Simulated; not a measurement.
The seaborgium anion Sg-, configuration [Rn] 5f14 6d5 7s2.

All-electron calculation, scalar-relativistic Kohn-Sham, PBEsol, spin-unpolarised, spherical densities, finite nucleus; Fermi nuclear charge, rms radius 5.97 fm (estimated from 0.836 A^(1/3) + 0.57 fm); hard spherical wall at 2.5 bohr. Program: a radial shooting solver on a logarithmic mesh with Libxc functionals.

Energy parts (hartree):
| part | energy |
|---|---|
| total | -40435.9468 |
| kinetic | 51266.7320 |
| electron-nucleus | -105978.4054 |
| Hartree | 14884.3041 |
| exchange-correlation | -608.5775 |

Orbitals (lengths in bohr, moments of r in powers of bohr; r(max) is where P^2 peaks; r(90%) holds 90 % of the orbital's charge):
orbital	occ.	eigenvalue (hartree)	<r^2>	<r>	r(90%)	r(max)
1s	2	-6085.323	0.0001703	0.01087	0.0205	0.006079
2s	2	-1204.506	0.002494	0.04560	0.0719	0.03814
2p	6	-938.6018	0.002456	0.04466	0.0734	0.03433
3s	2	-315.9832	0.01610	0.1184	0.174	0.1094
3p	6	-244.3844	0.01854	0.1263	0.189	0.1161
3d	10	-195.5949	0.01570	0.1160	0.179	0.09578
4s	2	-85.65188	0.07233	0.2531	0.362	0.2425
4p	6	-62.42192	0.08881	0.2797	0.403	0.2668
4d	10	-43.83701	0.09579	0.2888	0.425	0.2693
4f	14	-25.78632	0.08830	0.2763	0.422	0.2283
5s	2	-19.24822	0.2865	0.5062	0.712	0.4876
5p	6	-11.65990	0.3780	0.5803	0.823	0.5520
5d	10	-5.11154	0.5017	0.6647	0.963	0.6114
6s	2	-1.50120	1.338	1.098	1.56	1.009
6p	6	0.28710	1.903	1.319	1.83	1.244
5f	14	0.82782	0.9077	0.8786	1.38	0.7094
6d	5	1.93421	2.444	1.505	2.00	1.544
7s	2	2.69247	2.789	1.588	2.12	1.834
6f	0	3.81906	2.705	1.558	2.10	1.785
7p	0	4.14900	2.712	1.545	2.16	1.940
7d	0	6.06869	2.575	1.492	2.18	2.021

The highest occupied level is 7s at 73.266 eV. The electron density at the nucleus is 2.338e+07 e/bohr^3 (large components only). The pressure on the wall is 6550 GPa.

Run time: the run behind this took 0.24 s of wall time on one thread (processor not recorded).
